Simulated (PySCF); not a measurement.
## Static response to an electric field

C6H9FO.
Geometry (GFN2-xTB, Å), atoms numbered from 1 in this order:
```
atom  x, y, z in Å
O1     2.192    0.320    0.481
C2     1.131   -0.040   -0.367
C3     0.220    1.183   -0.618
C4    -1.088    0.647   -0.034
C5    -0.603   -0.018    1.266
C6     0.099   -0.979    0.290
C7    -1.121   -0.774   -0.611
F8    -0.945   -0.923   -1.964
H9     2.719   -0.461    0.676
H10    1.515   -0.467   -1.303
H11    0.597    2.047   -0.074
H12    0.134    1.425   -1.675
H13   -1.956    1.298   -0.068
H14   -1.394   -0.486    1.844
H15    0.049    0.574    1.901
H16    0.440   -1.968    0.584
H17   -1.996   -1.366   -0.339
```

Level: wB97X-D/def2-SVPD (PySCF), static field, nuclei fixed, core orbitals frozen in the response. The polarisability tensor in these axes (au):

```
x   71.42  0.50  0.64
y    0.50 66.66 -0.82
z    0.64 -0.82 67.44
```

Q: What are the eigenvalues, a third of the trace, and Δα (Δα² = ½Σ(αi − αj)² over the three pairs)?

A: Principal values 66.03, 67.94 and 71.55 au; mean 68.51 au = 10.15 Å³ = 11.30 × 10⁻⁴⁰ C²·m²/J; Δα = 4.85 au (7 % of the mean).

Q: What is the dipole moment, and where does it point?

A: (-0.31, -1.00, 1.34) D, 1.70 D in size, pointing from the negative to the positive side. Measured along this direction, the outermost atoms are H12 at the negative end and H14 at the positive end.

Q: Along which axes do the principal values lie, and how far do the nuclei extend along each?

A: Largest value along (0.99, 0.08, 0.14), where the nuclei span 4.87 Å; middle along (-0.07, -0.56, 0.83), 4.08 Å; least along (-0.14, 0.83, 0.55), 3.27 Å. The response follows the extents in order.

Q: What would n − 1 = 2πNα be for an ideal gas of these molecules at 400 K and 1 atm, electronic part alone?

A: N = p/kT = 1.8347 × 10¹⁹ cm⁻³, so n − 1 = 2π × N × 10.15 × 10⁻²⁴ cm³ = 1170 × 10⁻⁶ at long wavelengths.

Q: What molar refraction does this α imply?

A: Lorentz–Lorenz: R = (4π/3)N_A α = 2.5225 cm³/(mol·Å³) × 10.15 Å³ = 25.6 cm³/mol, in the limit of long wavelengths.

Q: In a dilute gas of rigid molecules at 250 K, how does the orientational term μ²/3kT compare with the electronic polarisability?

A: In Gaussian units μ²/3kT = 28.07 Å³ against 10.15 Å³, a ratio of 2.76; the Debye molar polarisation (4π/3)N_A(α + μ²/3kT) is 96.4 cm³/mol, leaving out the vibrational part.

The structure is a single GFN2-xTB conformer in the gas phase; no vibrational or solvent corrections.

Timing: the TDDFT wB97X-D/def2-SVPD run behind this (17 atoms in its input) took 1.7 min of wall time on one thread of Arm Neoverse N1, with a peak memory of 1 GiB. The host was shared with other jobs.
